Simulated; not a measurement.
The numbers below are computed, except where a source is named.
These are the eigenvalues of the occupied orbitals of an atom or ion with whole-number occupations (eV). Level of theory: Dirac Kohn-Sham, BLYP, spin-unpolarised, spherical densities, finite nucleus; Fermi nuclear charge, rms radius of each element as measured or else 0.836 A^(1/3) + 0.57 fm (a radial shooting solver on a logarithmic mesh with Libxc functionals).

| orbital | eigenvalue |
|---|---|
| 1s1/2 | -157341.6 |
| 2s1/2 | -31039.99 |
| 2p1/2 | -30131.07 |
| 2p3/2 | -22938.91 |
| 3s1/2 | -8289.968 |
| 3p1/2 | -7858.608 |
| 3p3/2 | -6149.344 |
| 3d3/2 | -5472.324 |
| 3d5/2 | -5154.877 |
| 4s1/2 | -2412.555 |
| 4p1/2 | -2207.920 |
| 4p3/2 | -1735.111 |
| 4d3/2 | -1413.750 |
| 4d5/2 | -1331.895 |
| 4f5/2 | -909.0107 |
| 4f7/2 | -885.7011 |
| 5s1/2 | -728.7427 |
| 5p1/2 | -641.2115 |
| 5p3/2 | -511.5738 |
| 5d3/2 | -382.2375 |
| 5d5/2 | -362.5453 |
| 6s1/2 | -255.6468 |
| 6p1/2 | -223.6796 |
| 5f5/2 | -211.8311 |
| 5f7/2 | -207.8318 |
| 6p3/2 | -191.8969 |

Which element is it, and in what charge state? The configuration may be excited. Open shells, if any, are shared by 2j + 1.

Answer. Z = 104, rutherfordium, charge +11: Rf11+ in [Rn] 5f7. The list shows which subshells hold electrons but not how many an open one holds; the 1s level, -5782.2 hartree, gives Z - s = 107.5 by -(Z - s)^2/2, which with screening and relativity narrows Z to a few neighbours, and the depths of the outer levels then fix element, charge and occupations together.

The run behind this took 0.19 s of wall time on one thread (processor not recorded).
